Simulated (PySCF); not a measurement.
Working out the ionisation energy of At⁺

At⁺ [Xe] 4f14 5d10 6s2 6p4 (3P) → At²⁺ [Xe] 4f14 5d10 6s2 6p3 (4S). Computed with PySCF 2.14 in aug-cc-pV5Z-PP with ECP60MDF, with a scalar-relativistic core potential. Frozen: 5s2 5p6 5d10. Energies in hartree (1 hartree = 27.21139 eV):

```
             part  At⁺ (lower)  At²⁺ (upper)
              UHF  -261.031757   -260.420114
MP2 opposite-spin    -0.071894     -0.045808
    MP2 same-spin    -0.018895     -0.016159
```

Task: What does Hartree-Fock give?

Result: (-260.420114) − (-261.031757) = 0.611643 hartree = 16.644 eV.

Task: What do MP2 and SCS-MP2 (6/5 opposite-spin, 1/3 same-spin) give?

Result: The opposite-spin parts differ by 0.710 eV and the same-spin parts by 0.074 eV. MP2: 16.644 + (0.710) + (0.074) = 17.428 eV. SCS-MP2: 16.644 + 1.2 × (0.710) + (0.074)/3 = 17.521 eV.

Reference: 17.88 ± 0.02 eV (semi-empirical (NIST evaluation); NIST Atomic Spectra Database, ionization energies), between the lowest levels; spin-orbit coupling is absent from the calculation.

What remains against the reference includes basis incompleteness, the frozen core and correlation beyond second order.

Timing: two of the runs behind this (PySCF) took 1 s of wall time each, on 2 threads of Arm Neoverse V2. The hosts were shared with other jobs. Work shared with other runs, such as the integrals, isn't counted.
